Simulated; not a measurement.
Values are calculated unless marked as measured or tabulated.
The californium ion Cf+, configuration [Rn] 5f10 7s1.

Code: a radial shooting solver on a logarithmic mesh with Libxc functionals. Model: scalar-relativistic Kohn-Sham, PBE, spin-unpolarised, spherical densities, finite nucleus; Fermi nuclear charge, rms radius 5.84 fm (estimated from 0.836 A^(1/3) + 0.57 fm).

Energy parts (eV):
total: -895600.47
kinetic: 1082575.69
electron-nucleus: -2293578.82
Hartree: 329816.78
exchange-correlation: -14414.12

Orbitals (lengths in bohr, moments of r in powers of bohr; <r^-3> diverges for s and p1/2; r(90%) holds 90 % of the orbital's charge):
1s: occ. 2; eigenvalue (eV) -135492.8; r(90%) 0.0231; <r^2> 0.0002180; <r^4> 1.389e-07
2s: occ. 2; eigenvalue (eV) -25974.16; r(90%) 0.0815; <r^2> 0.003227; <r^4> 0.00001840
2p: occ. 6; eigenvalue (eV) -21074.45; r(90%) 0.0809; <r^-3> 62450; <r^2> 0.002991; <r^4> 0.00001794
3s: occ. 2; eigenvalue (eV) -6693.641; r(90%) 0.198; <r^2> 0.02069; <r^4> 0.0006471
3p: occ. 6; eigenvalue (eV) -5353.008; r(90%) 0.210; <r^-3> 15530; <r^2> 0.02278; <r^4> 0.0008122
3d: occ. 10; eigenvalue (eV) -4299.045; r(90%) 0.198; <r^-3> 1623; <r^2> 0.01908; <r^4> 0.0006330
4s: occ. 2; eigenvalue (eV) -1771.018; r(90%) 0.413; <r^2> 0.09418; <r^4> 0.01265
4p: occ. 6; eigenvalue (eV) -1334.107; r(90%) 0.453; <r^-3> 4223; <r^2> 0.1119; <r^4> 0.01816
4d: occ. 10; eigenvalue (eV) -932.8041; r(90%) 0.479; <r^-3> 407.2; <r^2> 0.1211; <r^4> 0.02240
4f: occ. 14; eigenvalue (eV) -521.8103; r(90%) 0.485; <r^-3> 93.37; <r^2> 0.1158; <r^4> 0.02335
5s: occ. 2; eigenvalue (eV) -407.9375; r(90%) 0.830; <r^2> 0.3883; <r^4> 0.2105
5p: occ. 6; eigenvalue (eV) -268.8494; r(90%) 0.947; <r^-3> 1070; <r^2> 0.4993; <r^4> 0.3546
5d: occ. 10; eigenvalue (eV) -133.0845; r(90%) 1.12; <r^-3> 86.07; <r^2> 0.6789; <r^4> 0.6942
5f: occ. 10; eigenvalue (eV) -10.7079; r(90%) 1.94; <r^-3> 9.622; <r^2> 1.783; <r^4> 7.801
6s: occ. 2; eigenvalue (eV) -62.7501; r(90%) 1.86; <r^2> 1.900; <r^4> 5.224
6p: occ. 6; eigenvalue (eV) -30.8151; r(90%) 2.40; <r^-3> 157.6; <r^2> 3.091; <r^4> 14.63
7s: occ. 1; eigenvalue (eV) -9.3333; r(90%) 5.21; <r^2> 14.45; <r^4> 315.0

The highest occupied level is 7s at -9.333 eV. The electron density at the nucleus is 1.149e+07 e/bohr^3 (large components only). Summed over all electrons, <r^2> = 69.28 bohr^2, which gives a Langevin (diamagnetic) susceptibility term of -54.9 x 10^-6 cm^3/mol.

Cost: the calculation behind this took 0.2 s of wall time on one thread (processor not recorded).
